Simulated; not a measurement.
Am83+, configuration [Ne] 3s2. Calculated with a radial shooting solver on a logarithmic mesh with Libxc functionals: Dirac Kohn-Sham, PBE, spin-unpolarised, spherical densities, finite nucleus; Fermi nuclear charge, rms radius 5.9048 fm.

Radial electron density D(r) = 4 pi r^2 rho(r):

```
   r/bohr * D(r) (the largest magnitude, 154, reaches the edge; | marks zero)
0.0008095 |      *
 0.001005 |         *
 0.001237 |            *
 0.001535 |               *
  0.00189 |                    *
 0.002346 |                         *
 0.002888 |                              *
 0.003585 |                                    *
 0.004413 |                                          *
 0.005477 |                                               *
 0.006744 |                                                  *
  0.00837 |                                                   *
  0.01031 |                                                 *
  0.01279 |                                             *
  0.01575 |                                         *
  0.01954 |                                        *
  0.02406 |                                           *
  0.02986 |                                                 *
  0.03677 |                                                      *
  0.04563 |                                                    *
  0.05618 |                                         *
  0.06973 |                          *
  0.08585 |               *
   0.1066 |         *
   0.1312 |       *
   0.1628 |    *
   0.2005 | *
   0.2488 *
   0.3063 *
   0.3802 *
```

D(r) has 2 maxima, at r = 0.00791, 0.0392 bohr, and minima at 0.0189 bohr, inside which lie 2.18 electrons.

Time and hardware: the calculation behind this took 0.03 s on one thread (processor not recorded).
